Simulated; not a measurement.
S-phenylthianthrenium hydroxide, `[OH-].c1ccc([S+]2c3ccccc3Sc3ccccc32)cc1`. Total charge 0; triplet. Geometry PBE-D4/def2-SVP, that of the neutral singlet; atoms count from 1.

Cartesian coordinates in Å:
```
O 2.2869 -1.8347 -0.5235
H 2.0694 -2.7820 -0.6426
C 2.8284 2.9310 -0.7765
C 1.7762 2.7624 0.1379
C 1.0575 1.5585 0.1724
C 1.4184 0.5262 -0.7049
S 0.5023 -1.0358 -0.7293
C -1.2295 -0.1400 -1.0098
C -1.3699 1.0455 -1.7526
C -2.6224 1.4348 -2.2544
C -3.7555 0.6404 -2.0183
C -3.6343 -0.5431 -1.2779
C -2.3708 -0.9305 -0.7937
S -2.2489 -2.4937 0.0695
C -1.0591 -2.0739 1.3179
C -1.3017 -2.4535 2.6541
C -0.3582 -2.1752 3.6488
C 0.8386 -1.5137 3.3191
C 1.0983 -1.1433 1.9954
C 0.1451 -1.4160 1.0009
C 2.4809 0.6686 -1.6076
C 3.1763 1.8864 -1.6473
H 3.3846 3.8802 -0.8052
H 1.5066 3.5742 0.8301
H 0.2190 1.4246 0.8703
H -0.4914 1.6753 -1.9593
H -2.7109 2.3656 -2.8353
H -4.7397 0.9447 -2.4049
H -4.5151 -1.1686 -1.0658
H -2.2465 -2.9618 2.8971
H -0.5575 -2.4755 4.6884
H 1.5881 -1.3034 4.0965
H 2.0587 -0.7005 1.7016
H 2.7694 -0.1856 -2.2328
H 4.0067 2.0123 -2.3584
```

Single mean-field runs in def2-TZVP are fitted with def2-universal-jkfit. At PBE0-D4/def2-TZVP a singlet of charge 0 lies 3.63 eV below the triplet at the same geometry.

Estimate the Mulliken populations of the heavy atoms from the PBE0/def2-TZVP orbitals of the program.


```
atom  charge (e)  spin (α − β)
  O1       -0.57          0.19
  C3       -0.11          0.00
  C4       -0.11          0.00
  C5       -0.19          0.00
  C6        0.15          0.02
  S7        0.30          0.09
  C8        0.01          0.11
  C9       -0.19         -0.02
 C10       -0.16          0.02
 C11       -0.09         -0.01
 C12       -0.22          0.02
 C13        0.05          0.02
 S14       -0.03          0.14
 C15        0.00          0.40
 C16       -0.18         -0.20
 C17       -0.15          0.53
 C18       -0.13          0.23
 C19       -0.19         -0.03
 C20        0.05          0.53
 C21       -0.14          0.00
 C22       -0.13          0.00
```
Mulliken values depend strongly on the basis.

Where does the spin sit?

Summed by element: O 0.19, H -0.05, C 1.62, S 0.23, of 2 unpaired in all. Largest on single atoms: C17 0.53, C20 0.53, C15 0.40.

And the Mayer bond orders between heavy atoms (over 0.3)?

O1–S7 0.60 (1.97 Å); C3–C4 1.41 (1.40 Å); C3–C22 1.42 (1.40 Å); C4–C5 1.41 (1.40 Å); C5–C6 1.35 (1.40 Å); C6–S7 0.88 (1.81 Å); C6–C21 1.41 (1.40 Å); S7–C8 0.77 (1.97 Å); S7–C20 1.07 (1.81 Å); C8–C9 1.36 (1.41 Å); C8–C13 1.35 (1.41 Å); C9–C10 1.44 (1.40 Å); C10–C11 1.40 (1.40 Å); C11–C12 1.43 (1.40 Å); C12–C13 1.36 (1.41 Å); C13–S14 1.07 (1.79 Å); S14–C15 1.15 (1.77 Å); C15–C16 1.43 (1.41 Å); C15–C20 0.96 (1.41 Å); C16–C17 1.39 (1.40 Å); C17–C18 1.06 (1.41 Å); C18–C19 1.63 (1.40 Å); C19–C20 1.18 (1.40 Å); C21–C22 1.44 (1.40 Å).
